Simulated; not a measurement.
`CBB(C)F` + `[Cl][Ga]([Cl])[I]` → `CB(F)BCl` + `[CH3][Ga]([Cl])[I]`  (redistribution)

Program: an electronic-structure code. Geometries: PBE0-D4/def2-TZVP. ΔE: electronic, gas phase. CCSD(T)/CBS is the MP2 limit (def2-TZVPP, def2-QZVPP) plus CCSD(T) − MP2 in def2-TZVPP, frozen cores. DFT in def2-TZVPP. Elements past krypton have def2 core potentials. For Ga, I outer-core shells are correlated without core-valence functions, which leaves a few kJ/mol of doubt a bond. Scalar relativity is left out up to krypton. Each species was taken in one conformer, which may not be the lowest.

```json
{"level": "r2SCAN-D4", "ΔE (eV)": "0.16"}
{"level": "MP2/def2-QZVPP", "ΔE (eV)": "0.08"}
```

Task: What does CCSD(T)/CBS give? (Estimate.)

Result: The calculation gave: +0.09 eV. The listed levels differ from it by 0.07, -0.01 eV.

Largest T1 diagnostic among the species: 0.013.

In def2-TZVPP, CCSD(T) changes the Hartree–Fock value by −0.20 eV (the triples alone add −0.03 eV) and MP2 changes it by −0.21 eV. From PBE to PBE0 (25 % exact exchange), in def2-TZVPP and without D4, ΔE moves by +0.05 eV.

CCSD(T)/CBS has its own doubt, a few kJ/mol and more with outer-core shells, so smaller differences from it don't rank the levels.

Wall-clock times of runs on species here (4 to 12 atoms): PBE0-D4/def2-TZVPP single point (4 runs), 1.4 to 11 s each; PBE0-D4/def2-TZVP vibrational analysis (3 runs), 21 s to 4.1 min each. They ran on 2 to 4 threads of various Arm Neoverse and Intel Xeon processors (where recorded). Some hosts were shared, and the program was a development build.
